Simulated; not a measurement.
`CSC(=N)BO` + `N[SiH3]` → `OBN[SiH3]` + `CSC=N`  (ligand exchange at a B–C bond)

Gas-phase electronic energies from the program, PBE0-D4/def2-TZVP geometries. CBS: MP2 limit from def2 TZ/QZ plus the TZ coupled-cluster correction, frozen cores. This one scheme is used for every species. Functionals use def2-TZVPP. B3LYP here is the variant with VWN-RPA as its local correlation; programs differ in this. HSE06 is defined as in plane-wave codes. One conformer a species, not always the lowest.

```json
{"level": "LDA (SPW92)", "ΔE (kJ/mol)": "-99.9", "difference from CCSD(T)/CBS": "6.0"}
{"level": "PBE-D4", "ΔE (kJ/mol)": "-99.0", "difference from CCSD(T)/CBS": "6.9"}
{"level": "revPBE-D4", "ΔE (kJ/mol)": "-98.4", "difference from CCSD(T)/CBS": "7.5"}
{"level": "BLYP-D4", "ΔE (kJ/mol)": "-103.2", "difference from CCSD(T)/CBS": "2.7"}
{"level": "r2SCAN-D4", "ΔE (kJ/mol)": "-106.1", "difference from CCSD(T)/CBS": "-0.2"}
{"level": "B97M-V", "ΔE (kJ/mol)": "-108.2", "difference from CCSD(T)/CBS": "-2.3"}
{"level": "PBE0-D4", "ΔE (kJ/mol)": "-105.1", "difference from CCSD(T)/CBS": "0.8"}
{"level": "r2SCANh-D4", "ΔE (kJ/mol)": "-107.9", "difference from CCSD(T)/CBS": "-2.0"}
{"level": "HSE06-D4", "ΔE (kJ/mol)": "-105.1", "difference from CCSD(T)/CBS": "0.8"}
{"level": "BHLYP-D4", "ΔE (kJ/mol)": "-115.1", "difference from CCSD(T)/CBS": "-9.2"}
{"level": "CAM-B3LYP-D4", "ΔE (kJ/mol)": "-110.6", "difference from CCSD(T)/CBS": "-4.7"}
{"level": "ωB97X-V", "ΔE (kJ/mol)": "-107.5", "difference from CCSD(T)/CBS": "-1.6"}
{"level": "ωB97M-V", "ΔE (kJ/mol)": "-108.1", "difference from CCSD(T)/CBS": "-2.2"}
{"level": "B2PLYP", "ΔE (kJ/mol)": "-109.2", "difference from CCSD(T)/CBS": "-3.3"}
{"level": "PBE-QIDH", "ΔE (kJ/mol)": "-108.8", "difference from CCSD(T)/CBS": "-2.9"}
{"level": "PBE", "ΔE (kJ/mol)": "-100.2", "difference from CCSD(T)/CBS": "5.7"}
{"level": "revPBE", "ΔE (kJ/mol)": "-100.5", "difference from CCSD(T)/CBS": "5.4"}
{"level": "BLYP", "ΔE (kJ/mol)": "-105.4", "difference from CCSD(T)/CBS": "0.5"}
{"level": "r2SCAN", "ΔE (kJ/mol)": "-106.6", "difference from CCSD(T)/CBS": "-0.7"}
{"level": "PBE0", "ΔE (kJ/mol)": "-106.2", "difference from CCSD(T)/CBS": "-0.3"}
{"level": "B3LYP", "ΔE (kJ/mol)": "-110.0", "difference from CCSD(T)/CBS": "-4.1"}
{"level": "r2SCANh", "ΔE (kJ/mol)": "-108.5", "difference from CCSD(T)/CBS": "-2.6"}
{"level": "HSE06", "ΔE (kJ/mol)": "-106.2", "difference from CCSD(T)/CBS": "-0.3"}
{"level": "BHLYP", "ΔE (kJ/mol)": "-116.5", "difference from CCSD(T)/CBS": "-10.6"}
{"level": "CAM-B3LYP", "ΔE (kJ/mol)": "-111.8", "difference from CCSD(T)/CBS": "-5.9"}
{"level": "LC-ωPBE", "ΔE (kJ/mol)": "-107.7", "difference from CCSD(T)/CBS": "-1.8"}
{"level": "RPA@PBE/def2-TZVPP", "ΔE (kJ/mol)": "-102.5", "difference from CCSD(T)/CBS": "3.4"}
{"level": "HF/def2-SVP", "ΔE (kJ/mol)": "-128.7", "difference from CCSD(T)/CBS": "-22.8"}
{"level": "MP2/def2-SVP", "ΔE (kJ/mol)": "-115.5", "difference from CCSD(T)/CBS": "-9.6"}
{"level": "CCSD/def2-SVP", "ΔE (kJ/mol)": "-116.5", "difference from CCSD(T)/CBS": "-10.6"}
{"level": "HF/def2-TZVPP", "ΔE (kJ/mol)": "-126.1", "difference from CCSD(T)/CBS": "-20.2"}
{"level": "MP2/def2-TZVPP", "ΔE (kJ/mol)": "-108.0", "difference from CCSD(T)/CBS": "-2.1"}
{"level": "SCS-MP2/def2-TZVPP", "ΔE (kJ/mol)": "-109.4", "difference from CCSD(T)/CBS": "-3.5"}
{"level": "CCSD/def2-TZVPP", "ΔE (kJ/mol)": "-110.2", "difference from CCSD(T)/CBS": "-4.3"}
{"level": "CCSD(T)/def2-TZVPP", "ΔE (kJ/mol)": "-106.2", "difference from CCSD(T)/CBS": "-0.3"}
{"level": "MP2/def2-QZVPP", "ΔE (kJ/mol)": "-108.1", "difference from CCSD(T)/CBS": "-2.2"}
{"level": "SCS-MP2/def2-QZVPP", "ΔE (kJ/mol)": "-109.4", "difference from CCSD(T)/CBS": "-3.5"}
{"level": "HF/CBS(def2)", "ΔE (kJ/mol)": "-126.9", "difference from CCSD(T)/CBS": "-21.0"}
{"level": "MP2/CBS(def2)", "ΔE (kJ/mol)": "-107.7", "difference from CCSD(T)/CBS": "-1.8"}
{"level": "CCSD/CBS(def2)", "ΔE (kJ/mol)": "-109.9", "difference from CCSD(T)/CBS": "-4.0"}
{"level": "CCSD(T)/CBS", "ΔE (kJ/mol)": "-105.9", "difference from CCSD(T)/CBS": "0"}
```

Largest T1 diagnostic among the species: 0.015.

In def2-TZVPP, CCSD(T) changes the Hartree–Fock value by +19.9 kJ/mol (the triples alone add +4.0 kJ/mol) and MP2 changes it by +18.1 kJ/mol. Leaving LDA and LC-ωPBE aside and taking each functional with its dispersion term where it has one, the values spread over 16.7 kJ/mol, from BHLYP-D4 to revPBE-D4.

CCSD(T)/CBS has its own doubt, a few kJ/mol and more with outer-core shells, so smaller differences from it don't rank the levels.

Wall-clock times of runs on species here (7 to 12 atoms): revPBE-D4/def2-TZVPP single point (4 runs), 0.55 to 2.2 s each; PBE0-D4/def2-TZVPP single point (4 runs), 0.6 to 3.2 s each; CAM-B3LYP-D4/def2-TZVPP single point (4 runs), 0.8 to 4.6 s each; B97M-V/def2-TZVPP single point (4 runs), 2 to 8.5 s each; PBE0-D4/def2-TZVP relaxation (4 runs), 4 to 29 s each; PBE0-D4/def2-TZVP vibrational analysis (4 runs), 15 s to 3.8 min each. They ran on 2 to 4 threads of various Arm Neoverse and Intel Xeon processors. The hosts were shared, so the times are rough. The program was a development build.
